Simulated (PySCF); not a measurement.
Broadened absorption spectrum of C4H7N3SSi

Species: C4H7N3SSi.
SMILES with atom numbers: `[NH2:1][c:2]1[cH:3][cH:4][n:5][n:6][c:7]1[S:8][SiH3:9]` (hydrogens: H10, H11 on N1; H12 on C3; H13 on C4; H14, H15, H16 on Si9)

Geometry (GFN2-xTB, Å), atoms numbered from 1 in this order:
```xyz
16
C4H7N3SSi angstrom
N     -0.5950    2.3807   -0.5430
C     -0.7665    1.0843   -0.2065
C     -1.9982    0.4796    0.0050
C     -2.0208   -0.8835    0.3055
N     -0.9417   -1.6256    0.4031
N      0.2216   -1.0615    0.2097
C      0.3527    0.2183   -0.0813
S      1.9945    0.6784   -0.2687
Si     2.4562   -1.4451    0.1691
H      0.3431    2.7425   -0.5715
H     -1.3683    3.0199   -0.5054
H     -2.9124    1.0492   -0.0633
H     -2.9529   -1.4008    0.4776
H      3.9234   -1.3034    0.0566
H      2.0561   -2.2414   -0.9760
H      2.2005   -1.6826    1.5778
```

Theory: TDDFT PBE0/def2-SVPD, vertical, gas phase, core orbitals frozen in the response in PySCF 2.14.0, density-fitted response routines.

Computed states:

```csv
state,E (eV),f
S1,4.13,0.0028
S2,4.27,0.079
S3,4.89,0.0005
S4,5.14,0.138
S5,5.20,0.015
S6,5.54,0.030
S7,5.58,0.0001
S8,5.88,0.011
```

Each state is given a Gaussian of 0.25 eV full width at half maximum, with ε(max) = 2.175×10⁸ f / Δν̃ (Δν̃ the width in cm⁻¹). The cross-section is σ = 3.8235×10⁻²¹ ε cm², given in Mb (10⁻¹⁸ cm²). The width is an assumption, not a result. The curve ends short of the highest state used, and states not computed would add to its high-energy end.

Question: What does the envelope look like, and where are its maxima?

Answer: 
```
λ (nm)  σ (Mb)
 235.0   30.53
 238.3   53.98
 241.5   61.84
 244.8   47.04
 248.1   24.24
 251.4    8.79
 254.7    2.40
 258.0    0.56
 261.3    0.14
 264.6    0.05
 267.9    0.11
 271.2    0.54
 274.5    2.06
 277.8    5.96
 281.0   12.88
 284.3   22.24
 287.6   30.33
 290.9   33.25
 294.2   29.80
 297.5   22.21
 300.8   14.03
 304.1    7.66
 307.4    3.69
 310.7    1.61
 314.0    0.65
 317.2    0.25
 320.5    0.09
 323.8    0.03
 327.1    0.01
 330.4    0.00
```

Maxima: 291 nm (4.26 eV), ε about 8700, made up of S2 (98%); 241 nm (5.15 eV), ε about 16000, made up of S4 (91%) (ε in L mol⁻¹ cm⁻¹; maxima over ε = 5, shares over 10%).

Question: Coming from long wavelengths, where does ε first pass 100 L mol⁻¹ cm⁻¹?

Answer: At about 316 nm (3.93 eV), 0.20 eV below S1.

Question: What would ε be at 5.15 eV, the highest of these maxima, with half the width (0.125 eV)?

Answer: About 31100 L mol⁻¹ cm⁻¹ against 16300, a factor of about 1.9; a lone state at its own centre would give exactly 2.

Question: On this curve, what absorbance would a 10⁻⁴ mol/L sample give at 266 nm over a 1 cm path?

Answer: 266 nm is 4.661 eV, where ε is about 15 L mol⁻¹ cm⁻¹, so A = ε c l ≈ 0.0015 (Beer–Lambert, with the gas-phase spectrum and the assumed width).

One conformer stands for the species.

Timing: the TDDFT PBE0/def2-SVPD run behind this (16 atoms in its input) took 1.8 min of wall time on one thread of Arm Neoverse N1, with a peak memory of 0.98 GiB. The host was shared with other jobs, which can slow a run.
